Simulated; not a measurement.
The geometry has C3 symmetry (within 0.05 Å) and had no frequency check at the DFT level, so a distortion to lower symmetry isn't ruled out.

Species: Al7N7H20 rod of 2 cages (charge 0, multiplicity 1).

Method: PBE-D3(BJ)/def2-SVP.

Input:
```yaml
crystal:
  periodic: [false, false, false]
  atoms:
    - { symbol: Al, position_ang: [1.664014, -0.513341, -0.901714] }
    - { symbol: N, position_ang: [0.682157, -1.629589, 0.316337] }
    - { symbol: N, position_ang: [0.316245, 0.68229, -1.629553] }
    - { symbol: N, position_ang: [2.6668, 0.729138, 0.394081] }
    - { symbol: Al, position_ang: [-0.738952, -2.776728, -0.420634] }
    - { symbol: Al, position_ang: [-0.420801, -0.738844, -2.776651] }
    - { symbol: Al, position_ang: [-0.513345, -0.901481, 1.664044] }
    - { symbol: Al, position_ang: [-0.901678, 1.664042, -0.513039] }
    - { symbol: Al, position_ang: [1.730915, 1.730796, 1.730762] }
    - { symbol: N, position_ang: [-1.685542, -1.685682, -1.685557] }
    - { symbol: N, position_ang: [-1.629907, 0.316434, 0.682414] }
    - { symbol: N, position_ang: [0.729233, 0.394204, 2.666728] }
    - { symbol: N, position_ang: [0.394336, 2.666814, 0.729101] }
    - { symbol: Al, position_ang: [-2.776763, -0.420803, -0.738989] }
    - { symbol: H, position_ang: [3.019065, -0.989816, -1.621596] }
    - { symbol: H, position_ang: [1.35304, -2.289227, 0.746043] }
    - { symbol: H, position_ang: [0.745741, 1.353266, -2.289229] }
    - { symbol: H, position_ang: [3.392243, 0.121044, 0.807985] }
    - { symbol: H, position_ang: [3.224457, 1.34175, -0.223178] }
    - { symbol: H, position_ang: [-0.31034, -4.252991, -0.858106] }
    - { symbol: H, position_ang: [-1.693337, -2.575415, 0.916237] }
    - { symbol: H, position_ang: [0.916184, -1.693097, -2.57524] }
    - { symbol: H, position_ang: [-0.858231, -0.310449, -4.252977] }
    - { symbol: H, position_ang: [-0.9897, -1.621575, 3.019025] }
    - { symbol: H, position_ang: [-1.62174, 3.018988, -0.989532] }
    - { symbol: H, position_ang: [2.657261, 2.657033, 2.657013] }
    - { symbol: H, position_ang: [-2.281645, -2.281758, -2.281657] }
    - { symbol: H, position_ang: [-2.289777, 0.745878, 1.353215] }
    - { symbol: H, position_ang: [0.121232, 0.808041, 3.392285] }
    - { symbol: H, position_ang: [1.341834, -0.22321, 3.224231] }
    - { symbol: H, position_ang: [-0.222707, 3.224912, 1.341511] }
    - { symbol: H, position_ang: [0.808407, 3.39185, 0.120623] }
    - { symbol: H, position_ang: [-2.57543, 0.91609, -1.693322] }
    - { symbol: H, position_ang: [-4.252994, -0.85844, -0.310456] }
basis:
  gaussian: { orbitals: def2-svp }
hamiltonian:
  xc: pbe
  dispersion: d3bj
output:
  orbitals: { seedname: orb }
  forces: true
scf:
  lower_state_search: light
magnetization:
  spin_polarized: false
```

Output:

```
Functional definition: PBE
3715 factors; their error is unknown
mean field evaluation 1: about -56840.6253 eV, gradient 1.6e2 eV
mean field evaluation 2: about -56647.6366 eV, gradient 3.1e2 eV
mean field evaluation 4: about -56887.9607 eV, gradient 2.4e1 eV
mean field evaluation 8: about -56889.4065 eV, gradient 5.5e-1 eV
mean field evaluation 16: about -56889.2098 eV, gradient 6.2e-3 eV
mean field -56889.20984184 eV, -2090.6399007964 hartree, gradient 3.5e-5 eV, S^2 0.000000; 0 other end points of the search recorded, 0 dependent functions left out
reference -56889.20991946 eV, -2090.6399036487 hartree; 80, 80 occupied and 244, 244 virtual orbitals, 3715 factors
Total energy: -56890.76831518 eV, -2090.6971736351 hartree
Atom 0 at     1.664014    -0.513341    -0.901714 Å, force    -0.007868     0.000777    -0.006830 eV/Å
Atom 1 at     0.682157    -1.629589     0.316337 Å, force     0.003507     0.014373     0.000330 eV/Å
Atom 2 at     0.316245     0.682290    -1.629553 Å, force     0.000429     0.003552     0.014330 eV/Å
Atom 3 at     2.666800     0.729138     0.394081 Å, force    -0.002039    -0.005057    -0.004477 eV/Å
Atom 4 at    -0.738952    -2.776728    -0.420634 Å, force    -0.002938    -0.002417     0.001254 eV/Å
Atom 5 at    -0.420801    -0.738844    -2.776651 Å, force     0.001411    -0.003266    -0.002309 eV/Å
Atom 6 at    -0.513345    -0.901481     1.664044 Å, force     0.000926    -0.006735    -0.007782 eV/Å
Atom 7 at    -0.901678     1.664042    -0.513039 Å, force    -0.006835    -0.007740     0.000907 eV/Å
Atom 8 at     1.730915     1.730796     1.730762 Å, force     0.004826     0.004876     0.004847 eV/Å
Atom 9 at    -1.685542    -1.685682    -1.685557 Å, force    -0.004419    -0.003863    -0.004163 eV/Å
Atom 10 at    -1.629907     0.316434     0.682414 Å, force     0.014103     0.000151     0.003061 eV/Å
Atom 11 at     0.729233     0.394204     2.666728 Å, force    -0.004867    -0.004533    -0.001931 eV/Å
Atom 12 at     0.394336     2.666814     0.729101 Å, force    -0.004027    -0.002074    -0.005369 eV/Å
Atom 13 at    -2.776763    -0.420803    -0.738989 Å, force    -0.001989     0.001099    -0.002702 eV/Å
Atom 14 at     3.019065    -0.989816    -1.621596 Å, force     0.003871    -0.002992     0.001368 eV/Å
Atom 15 at     1.353040    -2.289227     0.746043 Å, force    -0.002228    -0.000381    -0.000192 eV/Å
Atom 16 at     0.745741     1.353266    -2.289229 Å, force    -0.000179    -0.002196    -0.000473 eV/Å
Atom 17 at     3.392243     0.121044     0.807985 Å, force     0.001423     0.003510    -0.000310 eV/Å
Atom 18 at     3.224457     1.341750    -0.223178 Å, force    -0.000361     0.000310    -0.000547 eV/Å
Atom 19 at    -0.310340    -4.252991    -0.858106 Å, force     0.001143    -0.001210     0.000876 eV/Å
Atom 20 at    -1.693337    -2.575415     0.916237 Å, force     0.000258     0.001692     0.002664 eV/Å
Atom 21 at     0.916184    -1.693097    -2.575240 Å, force     0.002801     0.000328     0.001758 eV/Å
Atom 22 at    -0.858231    -0.310449    -4.252977 Å, force     0.000816     0.001200    -0.001224 eV/Å
Atom 23 at    -0.989700    -1.621575     3.019025 Å, force    -0.003018     0.001327     0.003835 eV/Å
Atom 24 at    -1.621740     3.018988    -0.989532 Å, force     0.001277     0.003806    -0.002987 eV/Å
Atom 25 at     2.657261     2.657033     2.657013 Å, force    -0.000855    -0.000823    -0.000799 eV/Å
Atom 26 at    -2.281645    -2.281758    -2.281657 Å, force     0.002318     0.002259     0.002316 eV/Å
Atom 27 at    -2.289777     0.745878     1.353215 Å, force    -0.000513    -0.000124    -0.001964 eV/Å
Atom 28 at     0.121232     0.808041     3.392285 Å, force     0.003445    -0.000181     0.001393 eV/Å
Atom 29 at     1.341834    -0.223210     3.224231 Å, force     0.000334    -0.000446    -0.000463 eV/Å
Atom 30 at    -0.222707     3.224912     1.341511 Å, force    -0.000756    -0.000284     0.000566 eV/Å
Atom 31 at     0.808407     3.391850     0.120623 Å, force    -0.000391     0.001294     0.003707 eV/Å
Atom 32 at    -2.575430     0.916090    -1.693322 Å, force     0.001648     0.002825     0.000215 eV/Å
Atom 33 at    -4.252994    -0.858440    -0.310456 Å, force    -0.001256     0.000944     0.001095 eV/Å
Dipole moment:     0.923334     0.923470     0.923168 e Å
```
